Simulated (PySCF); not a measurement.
The aim was a calculation of CH5BrFNSi (SMILES C[Si](N)(F)Br), singlet, at a GFN2-xTB geometry with CASSCF(10,8)/STO-3G (PySCF).

Here is a job for PySCF.
```python
from pyscf import gto, scf, mcscf
import numpy

mol = gto.Mole()
mol.atom = '''
    C     1.93848248    0.89216253    0.83387227
    Si    0.29239908   -0.02662274    0.76294155
    N    -0.99822599    0.41800885    1.78673112
    F     0.56860362   -1.57144590    1.10229771
    Br   -0.51965711    0.04470897   -1.28691519
    H     1.82406105    1.94109795    0.57398438
    H     2.65862387    0.46139583    0.14264262
    H     2.36924389    0.84204877    1.83030389
    H    -0.98164750    0.17743663    2.76219228
    H    -1.53661516    1.24990128    1.62069575
'''
mol.basis = 'sto-3g'
mol.verbose = 4
mol.build()

mf = scf.RHF(mol)
mf.kernel()
mc = mcscf.CASSCF(mf, 48, 10)
mc.fix_spin_(ss=0.0)
mc.kernel()
occ = numpy.linalg.eigvalsh(mc.fcisolver.make_rdm1(mc.ci, mc.ncas, mc.nelecas))[::-1]
ss = mc.fcisolver.spin_square(mc.ci, mc.ncas, mc.nelecas)[0]
print('natural occupations', occ.round(4), ' <S^2>', round(ss, 4))
```

What the program printed (banner, timings and long lists left out):

```

******** <class 'pyscf.scf.hf.RHF'> ********
method = RHF
initial guess = minao
damping factor = 0
level_shift factor = 0
DIIS = <class 'pyscf.scf.diis.CDIIS'>
diis_start_cycle = 1
diis_space = 8
diis_damp = 0
SCF conv_tol = 1e-09
SCF conv_tol_grad = None
SCF max_cycles = 50
direct_scf = True
direct_scf_tol = 1e-13
Set gradient conv threshold to 3.16228e-05
Initial guess from minao.
init E= -3019.01064730414
  HOMO = -0.371545948977249  LUMO = 0.0428040975696961  gap/eV = 11.27504
cycle= 1 E= -3022.35785964945  delta_E= -3.35  |g|= 0.475  |ddm|= 3.67
  HOMO = -0.251785307775545  LUMO = 0.324920924885809  gap/eV = 15.69298
cycle= 2 E= -3022.46930148867  delta_E= -0.111  |g|= 0.111  |ddm|= 1.04
  HOMO = -0.288092288680453  LUMO = 0.358564706020955  gap/eV = 17.59643
cycle= 3 E= -3022.47499355918  delta_E= -0.00569  |g|= 0.03  |ddm|= 0.214
  HOMO = -0.305556930510111  LUMO = 0.352095949310012  gap/eV = 17.89565
cycle= 4 E= -3022.4756531826  delta_E= -0.00066  |g|= 0.00641  |ddm|= 0.0893
  HOMO = -0.306161322407257  LUMO = 0.350948467248402  gap/eV = 17.88087
cycle= 5 E= -3022.4756803597  delta_E= -2.72e-05  |g|= 0.0016  |ddm|= 0.0171
  HOMO = -0.305867238933528  LUMO = 0.351090069521615  gap/eV = 17.87672
cycle= 6 E= -3022.47568233782  delta_E= -1.98e-06  |g|= 0.000269  |ddm|= 0.00509
  HOMO = -0.30589343469647  LUMO = 0.351156957150287  gap/eV = 17.87925
cycle= 7 E= -3022.47568239383  delta_E= -5.6e-08  |g|= 4.43e-05  |ddm|= 0.000853
  HOMO = -0.305883938678122  LUMO = 0.351147218763443  gap/eV = 17.87873
cycle= 8 E= -3022.47568239547  delta_E= -1.65e-09  |g|= 9.83e-06  |ddm|= 0.000145
  HOMO = -0.3058837828027  LUMO = 0.351149233588773  gap/eV = 17.87878
cycle= 9 E= -3022.47568239555  delta_E= -7.37e-11  |g|= 3.06e-06  |ddm|= 3.01e-05
  HOMO = -0.305883760563759  LUMO = 0.351149067199817  gap/eV = 17.87877
Extra cycle  E= -3022.47568239556  delta_E= -1.41e-11  |g|= 1.43e-06  |ddm|= 6.86e-06
converged SCF energy = -3022.47568239556
Traceback (most recent call last):
  File "input.py", line 25, in <module>
  File "site-packages/pyscf/mcscf/mc1step.py", line 870, in kernel
  File "site-packages/pyscf/mcscf/casci.py", line 878, in check_sanity
AssertionError
```

Problem. Why isn't this the intended calculation, and what should change?

Solution. The active space reaches past the basis. The run stops with an error: `AssertionError`. Mend: 8 orbitals.
```diff
 mf.kernel()
-mc = mcscf.CASSCF(mf, 48, 10)
+mc = mcscf.CASSCF(mf, 8, 10)
 mc.fix_spin_(ss=0.0)
```
The mended run converges to -3022.52242 Eh.
